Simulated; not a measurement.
Reactions of BCl$_{3}$H$_{2}$O$_{3}$Si, SMILES `OB(O)O[Si](Cl)(Cl)Cl`.

Isolated molecules relaxed with PBE0-D4/def2-TZVP; ΔE leaves out vibrations. CCSD(T)/CBS adds triple-zeta CCSD(T) − MP2 to the extrapolated MP2 energy (def2 sets, frozen cores). This one scheme is used for every species. DFT in def2-TZVPP. B3LYP here is the variant with VWN-RPA as its local correlation; programs differ in this. def2 core potentials past Kr. For I outer-core shells are correlated without core-valence functions, which leaves a few kJ/mol of doubt a bond. One conformer a species, not always the lowest.

```
                                                                         reaction  ωB97X-V (kJ/mol)  ωB97M-V (kJ/mol)  B3LYP-D4 (kJ/mol)  HF/CBS(def2) (kJ/mol)  CCSD(T)/CBS(def2) (kJ/mol)
                   `OB(O)O[Si](Cl)(Cl)Cl` + CH₃OH → `CO[Si](Cl)(Cl)Cl` + `OB(O)O`                -8                -8                 -6                     -4                          -7
`OB(O)O[Si](Cl)(Cl)Cl` + `O=C/C=C\O` → `O[B-]1(O)OC=CC=[O+]1` + `O[Si](Cl)(Cl)Cl`                35                35                 45                     47                          38
            `OB(O)O[Si](Cl)(Cl)Cl` + `OB(O)O` → `OB(O)OB(O)O` + `O[Si](Cl)(Cl)Cl`                11                11                 13                     16                          10
                       `OB(O)O[Si](Cl)(Cl)Cl` + HI → `Cl[Si](Cl)(Cl)I` + `OB(O)O`                37                36                 38                     56                          30
                     `OB(O)O[Si](Cl)(Cl)Cl` + HCl → `OB(O)Cl` + `O[Si](Cl)(Cl)Cl`                39                40                 45                     51                          42
  `OB(O)O[Si](Cl)(Cl)Cl` + `C=CS[SiH2]C` → `C[SiH2]SB(O)O` + `C=CO[Si](Cl)(Cl)Cl`                80                83                 85                    102                          88
                  `OB(O)O[Si](Cl)(Cl)Cl` + `CCS` → `CCSB(O)O` + `O[Si](Cl)(Cl)Cl`                62                63                 67                     87                          61
```

Largest T1 diagnostic: 0.018, for `O=C/C=C\O`.

Wall-clock times of runs on species here (2 to 13 atoms): PBE0-D4/def2-TZVPP single point (17 runs), 0.2 to 10 s each on 2 to 4 threads, plus one NVIDIA H100 GPU for 5 of the runs; B97M-V/def2-TZVPP single point (11 runs), 0.7 to 29 s each on 2 to 4 threads; CCSD(T)/def2-TZVPP single point (17 runs), 0.25 s to 8.9 min each on 2 to 4 threads, plus one NVIDIA H100 GPU for 6 of the runs; PBE0-D4/def2-TZVP vibrational analysis (11 runs), 1.5 s to 4 min each on 2 to 4 threads. They ran on various AMD EPYC, Arm Neoverse and Intel Xeon processors (where recorded). Some hosts and some GPUs were shared, so the times are rough. The program was a development build.
